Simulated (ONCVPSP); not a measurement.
actinium: excitation energies, all-electron against ONCV

ONCVPSP 4.0.1 input, shortened (lines: element, Z, core and valence counts, functional; n l f; lmax; l rc ep ncon nbas qcut; lloc lpopt rc5 dvloc0; l nproj debl; icmod fcfact rcfact), PBEsol, scalar-relativistic:

```
  Ac 89.00   13    4  -116133      upf
    1    0    2.00
    2    0    2.00
    2    1    6.00
    3    0    2.00
    3    1    6.00
    3    2   10.00
    4    0    2.00
    4    1    6.00
    4    2   10.00
    4    3   14.00
    5    0    2.00
    5    1    6.00
    5    2   10.00
    6    0    2.00
    6    1    6.00
    6    2    1.00
    7    0    2.00
    3
    0    2.80    0.00    5    8    3.80
    1    2.05    0.00    3    8    4.60
    2    4.00    0.00    4    8    3.70
    3    4.00    0.17    4    7    3.20
    4    3    1.90    6.00
    0    2    3.70
    1    1    3.60
    2    2    3.90
    3    2    1.00
    3    5.00    1.25
```

In the f channel the program set the typed energies aside and used 0.000, 1.000 Ha.

Energies are relative to the spin-unpolarised reference configuration 6s2 6p6 6d1 7s2; without spin polarisation the order of configurations can differ from experiment. Not all tests gave a result: 1 of 4 tests not solved or not reliable.

```
valence configuration  charge  ΔE all-electron (eV)  error AE − PS (meV)
      6s2 6p6 6d1 7s1      +1                 6.298                 -6.0
      6s2 6p6 6d1 7s0      +2                17.536                  -30
  6s2 6p6 6d1 7s0 7p1      +1                 9.894                  +11
```

Cost: the ONCVPSP run behind this took 6.4 s on one thread (processor not recorded).
